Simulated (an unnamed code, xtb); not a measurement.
## C5H5ClO2S: which of two isomers lies lower

Structure I is `CC1=CS(=O)(=O)C=C1Cl`, a singlet and structure II is `O=C[C@@H]1C=C(Cl)[S@](=O)C1`, a singlet. Both are isolated molecules in the gas phase, relaxed with B3LYP-D3(BJ)/def2-SVP; the shapes shown needn't be the lowest conformers.

I (Å):

```
atom    x (Å)    y (Å)    z (Å)
   C  -1.6553  -1.8279   2.3689
   C  -0.9977  -1.0753   1.2590
   C  -1.4575  -0.9296   0.0063
   C   0.8030   0.2664   0.3905
   C   0.3129  -0.3741   1.4585
  Cl   1.0852  -0.4338   3.0046
   O   0.2818  -0.7660  -2.0300
   O  -0.9506   1.3394  -1.3327
   S  -0.3351   0.0563  -0.9868
   H  -1.8525  -1.1613   3.2239
   H  -2.6026  -2.2732   2.0382
   H  -0.9937  -2.6280   2.7382
   H  -2.3728  -1.3182  -0.4386
   H   1.7203   0.8404   0.2789
```

II (Å):

```xyz
14

C    -2.2913   -0.4008    1.3710
C    -1.2425   -0.4066    0.2439
C    -0.7171   -1.8132    0.1053
C     0.4558   -2.0387    0.7108
C    -0.0271    0.4581    0.5998
Cl    1.2773   -3.5406    0.8630
O    -3.4729   -0.3114    1.1731
O     0.5661   -0.6409    3.0210
S     1.1302   -0.5805    1.6235
H    -1.8456   -0.5120    2.3911
H    -1.7444   -0.0632   -0.6745
H    -1.2990   -2.5960   -0.3870
H     0.5277    0.7526   -0.3037
H    -0.2481    1.3479    1.2061
```

Energies in hartree; the thermal terms are from GFN2-xTB frequencies at re-optimised GFN2-xTB minima (ideal gas, soft modes damped towards free rotors, one conformer each, 298.15 K, 1 atm) and include the zero-point energy:

|  | I | II |
| --- | --- | --- |
| E, CCSD(T)/def2-SVP | −1199.721668 | −1199.755048 |
| E, MP2/def2-SVP | −1199.621666 | −1199.649624 |
| E, MP2/def2-TZVPP | −1200.719778 | −1200.712719 |
| zero-point energy | 0.090306 | 0.090096 |
| H(298 K) − E | 0.100410 | 0.100252 |
| G(298 K) − E | 0.055618 | 0.054832 |

Question: Correct the CCSD(T) difference for the basis set by the MP2 change, then work out ΔE, ΔE₀, ΔH and ΔG for I → II in kJ/mol (1 Eh = 2625.50 kJ/mol) and the equilibrium ratio [II]/[I].

Answer: 1. Differences II − I: CCSD(T) −0.033380, MP2 in the small set −0.027958, MP2 in the large set +0.007059 Eh.
2. ΔE = −0.033380 + (+0.007059 − (−0.027958)) = +0.001637 Eh = +4.30 kJ/mol.
3. ΔE₀ = ΔE + ΔZPE = +0.001637 + (−0.000210) Eh = +3.75 kJ/mol.
4. ΔH = ΔE + (−0.000158) Eh = +3.88 kJ/mol.
5. ΔG = ΔE + (−0.000786) Eh = +2.23 kJ/mol, so ΔS = (ΔH − ΔG)/T = +5.5 J/(mol K).
6. kT = 0.9442 mEh, so K = [II]/[I] = exp(−ΔG/kT) = exp(−0.90) ≈ 0.41.

The two are too close for this level to say which is favoured. An error of 4 kJ/mol in ΔG would change K by a factor of 5. The basis-set step is large, which makes the value less sure. GFN2-xTB, HF/STO-3G, r2SCAN-D4/def2-SVP, B3LYP-D3(BJ)/def2-SVP, HF/def2-SVP, MP2/def2-SVP, CCSD(T)/def2-SVP gave ΔE the other sign. Mirror images and further conformers aren't counted.

As drawn, II has 1 C=O, 1 C–C in place of 1 C=C, 1 O=S.

Other levels gave ΔE = −8.4 (GFN2-xTB); −602.4 (HF/STO-3G, GFN2-xTB geometries); −54.5 (r2SCAN-D4/def2-SVP, GFN2-xTB geometries); −78.4 (B3LYP-D3(BJ)/def2-SVP); −94.2 (HF/def2-SVP); −73.4 (MP2/def2-SVP); −87.6 (CCSD(T)/def2-SVP) kJ/mol. The correlated steps freeze 17 core orbitals. Programs: unnamed code, xtb 6.7.1.

Wall time of the runs with 14 atoms in the input: unnamed code (10 runs), 0.32 to 76 s each. They ran on 4 threads of Arm Neoverse V1. The times give a sense of scale. The hosts were shared, and the unnamed code was a development build.
